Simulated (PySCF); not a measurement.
B(H)(Cl)2(HNMe2) (C2H8BCl2N), SMILES CNC.ClBCl (of its parts, which are bonded in the computed structure), neutral, multiplicity 1.

Coordinates come from a PBE0-D3(BJ)/def2-SVP optimisation. The structure was generated by enumeration; whether it is a known compound was not checked.

Two levels are set side by side: PBE/def2-TZVP (PySCF) and HF/def2-TZVP (PySCF). Same geometry, gas phase. Differences are taken from unrounded values.

```tsv
quantity	PBE
orbital gap (eV)	5.83
highest occupied level (eV)	-6.36
lowest empty level (eV)	-0.54
dipole moment (D)	6.11
mean polarisability (bohr³)	74.8
```

**Question.** These are the PBE values. What does HF give? (The exact figures need the calculation; the answer reports its results.)

**Answer.** 
```tsv
quantity	HF	PBE minus HF
orbital gap (eV)	13.92	-8.09
highest occupied level (eV)	-10.95	4.58
lowest empty level (eV)	2.97	-3.51
dipole moment (D)	6.66	-0.55
mean polarisability (bohr³)	67.6	7.3
```

Without exact exchange PBE keeps part of each electron's self-repulsion, which lifts occupied levels and narrows the gap. Loosely held outer electrons make PBE densities more polarisable. Differences between two approximate levels are no errors against the true value.

Rough cost on one machine, each run with all the roots and properties that it gave: HF against PBE about 1/3.
